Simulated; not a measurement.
Harmonic frequencies (cm⁻¹) at PBE0-D4/def2-TZVP from the program: 81, 179, 229, 276, 358, 382, 471, 499, 539, 560, 601, 651, 696, 790, 804, 901, 910, 927, 1000, 1114, 1260, 2233, 2240, 2266, 2272, 2608, 3119.

Problem. Which molecule is it?
A. `[CH3][SnH]([OH])[SH]`
B. `[SiH3]C1(I)B[SiH2]1`
C. `ClC1B[SiH2][SiH2]1`
D. `O/C(S)=[CH]\[GeH3]`

Solution. C.

Wall-clock times of runs on species here: PBE0-D4/def2-TZVP vibrational analysis (4 runs), 2.4 to 4.5 min each. They ran on 4 threads of AMD EPYC 9R45 or Intel Xeon Platinum 8259CL (where recorded). Some shared hosts; development build.
